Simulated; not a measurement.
Born–Oppenheimer molecular dynamics of H₈N₂OSi (12 atoms, charge 0, multiplicity 1). It starts from a rough guess of a transition structure, not a stationary point.

Method: UKS B3LYP/6-31G.

```json
{"ensemble": "NVE (velocity Verlet)", "time step": "0.5 fs", "steps asked": "130", "starting velocities drawn for": "1000 K", "seed": "959713"}
```

First frame:

```xyz
12
Properties=species:S:1:pos:R:3
Si 0.487 -0.577 0.134
O -1.455 -0.199 -0.475
H 0.459 -1.739 -0.761
H 1.926 -0.397 0.443
N -0.133 -0.442 1.721
H -0.845 0.818 -0.952
N 0.429 1.228 -0.980
H -1.751 -0.733 -1.211
H 0.429 -0.700 2.512
H -1.118 -0.539 1.894
H 0.908 1.224 -1.866
H 0.663 2.057 -0.460
```

Q: What does the run give?

A: The run went to its last step.

| Item | Value |
| --- | --- |
| steps done | 130 |
| time covered | 65 fs |
| mean temperature over the second half | 710 K |
| spread of the potential energy over the second half | 16.0 meV per atom |
| mean potential energy of the second half above the start | 31.4 meV per atom |

The conserved energy stayed within 0.46 meV per atom of its start (net change 0.2 meV per atom), so the integration is sound. A run of 0.065 ps of so small a system gives no equilibrium averages. The orbitals stay closed-shell, which can raise the energy where a bond breaks towards radicals; this wasn't checked here. Limits of this set-up: no polarisation functions.

Q: What happens to the structure?

A: The step under study would form Si1–N7, O2–H6 and break Si1–O2, H6–N7. These pairs go: Si1–N7 2.12 → 2.30 Å, O2–H6 1.28 → 2.42 Å, Si1–O2 2.07 → 1.82 Å, H6–N7 1.34 → 0.99 Å. In the last frame they stand as before the step (other bonds may differ from the relaxed reactants and products). It ends as H3N + H5NOSi. Pairs count as bonded within 1.25 times the sum of covalent radii (0.12 Å more for H–H). This is one draw of velocities; another would differ in detail.

Q: How do temperature and energy run in time?

A: 
```csv
time (fs),T (K),potential energy less start (eV),conserved less start (meV/atom)
0.0,1000,0.000,0.00
5.0,791,0.272,0.10
10.0,681,0.412,0.04
15.0,828,0.226,0.26
20.0,1002,-0.001,0.09
25.0,650,0.458,0.42
30.0,863,0.179,0.13
35.0,750,0.326,0.29
40.0,981,0.023,-0.05
45.0,590,0.533,0.29
50.0,883,0.152,0.04
55.0,521,0.622,0.27
60.0,724,0.357,0.06
65.0,633,0.476,0.20
```

Time of the run: 12 min on 1 thread of Intel(R) Xeon(R) Platinum 8259CL CPU @ 2.50GHz (Skylake/Cascade Lake), with other jobs on the host, peak memory 0.19 GiB.
